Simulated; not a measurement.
Two members of one family (Series BH2X), computed with an electronic-structure code in the gas phase. The two geometries come from different levels. Binding counts from free atoms in the multiplicity of their measured ground term, without zero-point energy. A dash marks a value that wasn't run or was left out as unsound. The structures are stationary points that may keep the symmetry of their start.

First: BH2(NMe2) (singlet, charge 0, PBE-D4/def2-SVP geometry).

```tsv
atom	x (Å)	y (Å)	z (Å)
B1	0.498	0.947	-1.183
H2	-0.283	1.749	-1.662
H3	1.645	0.842	-1.576
N4	0.060	0.115	-0.144
C5	0.912	-0.876	0.498
C6	-1.289	0.159	0.399
H7	1.009	-0.675	1.588
H8	1.918	-0.861	0.043
H9	0.487	-1.900	0.389
H10	-1.885	0.926	-0.128
H11	-1.797	-0.826	0.288
H12	-1.276	0.401	1.486
```

| level | HOMO (eV) | LUMO (eV) | gap (eV) | vertical IE (eV) | binding per atom (eV) |
| --- | --- | --- | --- | --- | --- |
| PBE-D4/def2-TZVP | -6.20 | -0.82 | 5.38 | 9.47 | 3.96 |
| PBE0-D4/def2-SVP | -7.37 | 0.39 | 7.76 | – | 3.95 |
| PBE0-D4/def2-TZVP | -7.41 | 0.10 | 7.52 | 9.49 | 3.91 |
| BHLYP-D4/def2-TZVP | -8.55 | 0.99 | 9.54 | – | 3.82 |
| ωB97M-V/def2-TZVP | -9.72 | 1.84 | 11.56 | – | 3.90 |

Second: BH2(iPr) (singlet, charge 0, r2SCAN-D4/def2-SVP geometry).

```xyz
13

B     1.4908   -0.5899    0.3502
H     1.8171   -0.8006    1.4982
H     2.3061   -0.7683   -0.5286
C     0.0169   -0.2615   -0.0003
C    -0.2640    0.3646   -1.3683
C    -0.8620    0.3260    1.1073
H    -0.2350   -1.3612   -0.0778
H     0.3250   -0.1129   -2.1659
H    -0.0013    1.4359   -1.3613
H    -1.3305    0.2954   -1.6408
H    -1.9350    0.2561    0.8627
H    -0.6963   -0.1785    2.0720
H    -0.6318    1.3948    1.2525
```

Question: Estimate how these quantities change from the first to the second (second minus first).

Answer: 
```tsv
level	Δ HOMO (eV)	Δ LUMO (eV)	Δ gap (eV)	Δ vertical IE (eV)	Δ binding per atom (eV)
PBE-D4/def2-TZVP	-0.79	-1.34	-0.55	0.72	0.00
PBE0-D4/def2-SVP	-0.91	-1.41	-0.50	–	0.02
PBE0-D4/def2-TZVP	-0.90	-1.25	-0.35	0.98	0.03
BHLYP-D4/def2-TZVP	-1.05	-1.14	-0.08	–	0.04
ωB97M-V/def2-TZVP	-0.90	-1.14	-0.24	–	0.02
```

Wall-clock times: PBE0-D4/def2-SVP single point (2 runs, 12 to 13 atoms), 0.85 to 3.1 s each; BHLYP-D4/def2-TZVP single point (2 runs, 12 to 13 atoms), 1.5 to 3.9 s each; PBE-D4/def2-TZVP single point (5 runs, 12 to 13 atoms), 1.2 to 13 s each; PBE0-D4/def2-TZVP single point (6 runs, 12 to 13 atoms), 1.5 to 7 s each; wB97M-V/def2-TZVP single point (2 runs, 12 to 13 atoms), 4.9 to 9.5 s each; r2SCAN-D4/def2-SVP relaxation (13 atoms), 12 s; PBE-D4/def2-SVP relaxation (12 atoms), 15 s. They ran on 4 threads of Arm Neoverse V1 or Intel Xeon at 2.5 GHz. This isn't a like-for-like benchmark. The hosts were shared, so the times are rough. The program was a development build.
